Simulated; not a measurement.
Pu+, 93 electrons, occupied as [Rn] 5f6 6f1 (not the ground configuration). Calculated with a radial shooting solver on a logarithmic mesh with Libxc functionals: scalar-relativistic Kohn-Sham, r2SCAN, spin-unpolarised, spherical densities, finite nucleus; meta-GGA in the generalised Kohn-Sham scheme; Fermi nuclear charge, rms radius 5.8948 fm.

Normalised radial functions P(r) = r R(r), r in bohr:

```
   r/bohr * 6p (the largest magnitude, 0.892, reaches the edge; | marks zero)
0.0005354                             *
0.0006384                             *
0.0007552                             *
0.0009005                             *
 0.001065                             *
  0.00127                             *
 0.001515                             *
 0.001792                             *
 0.002137                             *
 0.002548                             *
 0.003014                             *
 0.003594                             |*
 0.004251                             |*
 0.005069                             |*
 0.006045                             |*
  0.00715                             |*
 0.008527                             | *
  0.01017                             | *
  0.01203                             |  *
  0.01434                             |  *
  0.01697                             |   *
  0.02023                             |   *
  0.02412                             |    *
  0.02854                             |    *
  0.03403                             |    *
  0.04025                             |   *
    0.048                             | *
  0.05724                             *
  0.06771                           * |
  0.08074                        *    |
  0.09627                      *      |
   0.1139                      *      |
   0.1358                        *    |
   0.1606                            *|
   0.1916                             |   *
   0.2284                             |        *
   0.2702                             |        *
   0.3222                             |     *
   0.3842                            *|
   0.4545                     *       |
    0.542               *             |
   0.6411                *            |
   0.7645                      *      |
   0.9116                             |   *
    1.078                             |              *
    1.286                             |                       *
    1.521                             |                          *
    1.814                             |                        *
    2.163                             |                   *
    2.559                             |             *
    3.051                             |       *
    3.638                             |   *
    4.303                             | *
    5.132                             |*
     6.07                             *
    7.239                             *
    8.632                             *
    10.21                             *
    12.18                             *
    14.52                             *
    17.17                             *
    20.48                             *
    24.23                             *
    28.89                             *
```

6p: eigenvalue -33.090 eV, 4 radial nodes at r = 0.0578, 0.164, 0.377, 0.852 bohr, <r> = 1.76 bohr, 90 % of the charge inside 2.54 bohr.

Cost: the run behind this needed 0.18 s (wall time) on one thread (processor not recorded).
